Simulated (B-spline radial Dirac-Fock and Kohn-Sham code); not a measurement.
# Energy-loss ionisation edge N4 of Po

System: neutral polonium, [Xe] 4f14 5d10 6s2 6p4. Model: the first Born approximation with generalised oscillator strengths from a Dirac-Hartree-Slater potential (longitudinal and transverse terms; continuum final states only, so no white lines or fine structure). Program: a radial atomic solver. The edge is taken at 500.0 eV (tabulated value).

The run's input, task.json:

```json
{"items": [{
  "Z": 84,
  "q": 0,
  "cfg": [[1, 0, 2], [2, 0, 2], [2, 1, 6], [3, 0, 2], [3, 1, 6], [3, 2, 10], [4, 0, 2], [4, 1, 6], [4, 2, 10], [4, 3, 14], [5, 0, 2], [5, 1, 6], [5, 2, 10], [6, 0, 2], [6, 1, 4]],
  "A": 209,
  "rrms": 5.5628,
  "do": "eels",
  "beams": [[60, 10], [60, 50], [60, 100], [100, 5], [100, 20], [100, 50], [100, 100], [120, 5], [120, 10], [120, 50], [200, 5], [300, 20], [300, 50], [300, 100]],
  "edges": {"N4": 500.0}
}]}
```

Run with: `python xray2_run.py task.json out`

Generalised oscillator strength df/dE of the whole subshell in 10⁻³ per eV, against momentum transfer:

| q (1/a₀) | 10 eV above | 30 eV above | 100 eV above | 125 eV above |
| --- | --- | --- | --- | --- |
| 0.0400 | 1.07 | 1.69 | 1.87 | 1.93 |
| 0.0695 | 1.07 | 1.69 | 1.87 | 1.93 |
| 0.121 | 1.07 | 1.69 | 1.87 | 1.93 |
| 0.210 | 1.08 | 1.68 | 1.87 | 1.93 |
| 0.365 | 1.08 | 1.67 | 1.87 | 1.94 |
| 0.634 | 1.10 | 1.63 | 1.87 | 1.96 |
| 1.10 | 1.16 | 1.55 | 1.87 | 2.02 |
| 1.91 | 1.34 | 1.43 | 1.87 | 2.13 |
| 3.33 | 1.57 | 1.52 | 1.83 | 2.13 |
| 5.78 | 0.932 | 1.20 | 1.28 | 1.41 |
| 10.0 | 0.148 | 0.203 | 0.225 | 0.248 |
| 17.5 | 0.0183 | 0.0297 | 0.0307 | 0.0319 |
| 30.3 | 0.000300 | 0.000404 | 0.000445 | 0.000464 |

As q goes to zero the values tend to the optical oscillator strength. At 125 eV above the edge the largest value on this grid is at q = 1.91 per a₀; a free electron at rest would take up the loss of 625 eV at q = 6.78 per a₀, where the Bethe ridge forms once the loss is well above the edge energy.

Values without a named source are computed, but for edge energies of neutral atoms, which are taken from tables.
